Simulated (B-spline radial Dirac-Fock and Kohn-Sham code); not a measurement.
Model: ΔSCF Dirac-Fock with Breit, self-energy and vacuum polarisation, finite nucleus, configuration average. Program: a radial finite-basis atomic code. No correlation.

**Question.** Identify the element and charge state from the binding energies below (tabulated ground configuration; the least bound level is included).

| level | binding energy (eV) |
| --- | --- |
| 1s | 129024.1 |
| 3d3/2 | 5005.8 |
| 3d5/2 | 4790.0 |
| 4s | 2443.9 |
| 4p3/2 | 1960.9 |
| 4d3/2 | 1670.9 |
| 5p3/2 | 903.3 |

**Answer.** Cm²⁸⁺: Z = 96 with 68 electrons, [Xe] 4f14. The hydrogen-like estimate √(E/Ry) = 97.4 for the K level lies 1.4 above Z (screening lowers it, relativity raises it); the outermost level, at 903.3 eV, fixes the charge.

**Question.** An atom or ion in its tabulated ground configuration has these computed binding energies (the last is its least bound level). Which is it?

```
level  binding energy (eV)
2p1/2               5945.7
   3s               1422.2
3p3/2               1181.0
3d3/2                903.7
4d3/2                154.8
   5s                82.98
   5p                62.36
```

**Answer.** La⁴⁺: Z = 57 with 53 electrons, [Kr] 4d10 5s2 5p5.

**Question.** Identify the element and charge state from the binding energies below (tabulated ground configuration; the least bound level is included).

| level | binding energy (eV) |
| --- | --- |
| 2p1/2 | 23843.0 |
| 2p3/2 | 20245.3 |
| 3s | 8700.2 |
| 3p3/2 | 7482.4 |
| 3d5/2 | 6780.5 |
| 4s | 4225.3 |
| 4p | 3885.0 |

**Answer.** Pa⁵⁹⁺: Z = 91 with 32 electrons, [Ar] 3d10 4s2 4p2.

**Question.** An atom or ion in its tabulated ground configuration has these computed binding energies (the last is its least bound level). Which is it?

| level | binding energy (eV) |
| --- | --- |
| 1s | 37768.9 |
| 2s | 8982.0 |
| 2p | 8644.2 |

**Answer.** I⁴⁸⁺: Z = 53 with 5 electrons, [He] 2s2 2p1. The hydrogen-like estimate √(E/Ry) = 52.7 for the K level lies 0.3 below Z (screening lowers it, relativity raises it); the outermost level, at 8644.2 eV, fixes the charge.
